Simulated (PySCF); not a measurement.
Work out the structure from these simulated measurements.

Formula: C2H9GaTe.

| Property | Result |
| --- | --- |
| Rotational structure | rotational constants A, B, C: 3.536, 1.092, 1.030 GHz [PBE0-D3(BJ)/def2-SVP] |
| Dipole | 4.42 D [PBE0/def2-SVPD] |
| UV, first state | lowest singlet excitation: 4.59 eV (270 nm, f = 0.002) [TDDFT PBE0/def2-SVPD] |
| NMR, other nuclei | isotropic shieldings of nuclei other than C and H, by class: 1514 (1 Ga) ppm [GIAO B3LYP/pcSseg-1 (pcSseg-2 on Ga, def2-TZVP on Te)] |
| Triplet | lowest triplet excitation (Tamm–Dancoff): 4.12 eV [TDA PBE0/def2-SVPD] |
| Valence photoelectron | vertical ionisation energy: 8.90 eV [ΔSCF PBE0/def2-SVPD] |
| 13C NMR | chemical shifts (computed TMS as zero) by class: 11.7 (2 C) ppm [GIAO B3LYP/pcSseg-1 (pcSseg-2 on Ga, def2-TZVP on Te)] |
| 1H NMR | chemical shifts (computed TMS as zero) by class: 4.19 (3 H), 1.65 (6 H) ppm [GIAO B3LYP/pcSseg-1 (pcSseg-2 on Ga, def2-TZVP on Te)] |
| Polarisability | 104.8 au [PBE0/def2-SVPD] |

Electronic properties: PySCF, gas phase, density fitting. Levels stand in brackets. Isolated species at its PBE0-D3(BJ)/def2-SVP geometry, gas phase. Atoms past krypton carry effective core potentials; spin–orbit coupling is left out. NMR classes are plain means over equivalent atoms (diastereotopic ones count apart unless rotation or inversion swaps them), as if these changed places fast.

Question: What is the compound? Reason from the data.

Answer: 2 carbons fall into 1 class: carbon bonded to Te and 3 H (11.7 ppm, 2 C). Hydrogen classes from least to most shielded: 3 H on a gallium bonded to Te and 3 H (4.19 ppm), 6 H on 2 like atoms (carbon bonded to Te and 3 H) (1.65 ppm). The other shieldings belong to: 1514 ppm, gallium bonded to Te and 3 H. By its constants the optimised geometry is an asymmetric top. Structure: `[H][Ga]([H])([H])<-[Te](C)C` (Ga(TeMe2)H3). The assignments are read from this structure; whether some other isomer fits the data as well wasn't checked. NMR values of atoms bound to Ga and Te lack the spin–orbit term that these neighbours bring.

Cost: 3 timed runs behind this (inputs of 13 atoms) needed 64 s to 7.2 min of wall time each, on one thread of Intel Xeon at 2.5 GHz. Among them: PBE0-D3(BJ)/def2-SVP geometry optimisation, 4 min; TDDFT PBE0/def2-SVPD, 7.2 min. This isn't a like-for-like benchmark. The hosts were shared, so the times are rough.
